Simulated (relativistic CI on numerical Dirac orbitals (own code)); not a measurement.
Radial parameters of Fm⁶⁸⁺

These numbers are calculated, not measured: Dirac-Coulomb-Breit CI, KLI orbitals optimised for each configuration, model QED, unscaled Slater integrals (own radial code, finite nucleus).

Slater integrals F^k, G^k are unscaled and averaged over j, outside the closed core [Ar] 3d10; ζ comes from projecting the Hamiltonian with its Breit term on Σ l·s of the shell.

- 4s2 4p2: F^2(4p,4p) = 376380, ζ(4p) = 2.6752e+06 cm⁻¹; <r>(4p) = 0.2645, <r^2>(4p) = 0.07974 (bohr units).
- 4s2 4p 4d: ζ(4p) = 2.6775e+06, F^2(4p,4d) = 373090, G^1(4p,4d) = 454630, G^3(4p,4d) = 292490, ζ(4d) = 313290 cm⁻¹; <r>(4p) = 0.2646, <r^2>(4p) = 0.07977, <r>(4d) = 0.2631, <r^2>(4d) = 0.07938 (bohr units).
- 4s 4p3: F^2(4p,4p) = 376390, G^1(4s,4p) = 490920, ζ(4p) = 2.6738e+06 cm⁻¹; <r>(4s) = 0.2526, <r^2>(4s) = 0.07211, <r>(4p) = 0.2645, <r^2>(4p) = 0.07973 (bohr units).

Averages of the first 10 configurations, taken without configuration mixing, which lowers the lowest level and can move excited configurations by several eV; other configurations of the list can lie among them:

| Configuration | Parity | States | Average energy above the lowest level (eV) |
| --- | --- | --- | --- |
| 4s2 4p2 | even | 15 | 662.0 |
| 4s2 4p 4d | odd | 60 | 1143.2 |
| 4s 4p3 | odd | 40 | 1170.3 |
| 4s2 4d2 | even | 45 | 1629.4 |
| 4p4 | even | 15 | 1695.7 |
| 4s2 4p 4f | even | 84 | 1470.2 |
| 4s 4p2 4d | even | 300 | 1644.2 |
| 4s2 4f2 | even | 91 | 2280.7 |
| 4s 4p2 4f | odd | 420 | 1971.4 |
| 4p2 4d2 | even | 675 | 2633.7 |

Time and hardware: the run behind this needed 1.5 s of wall time on one thread (processor not recorded).
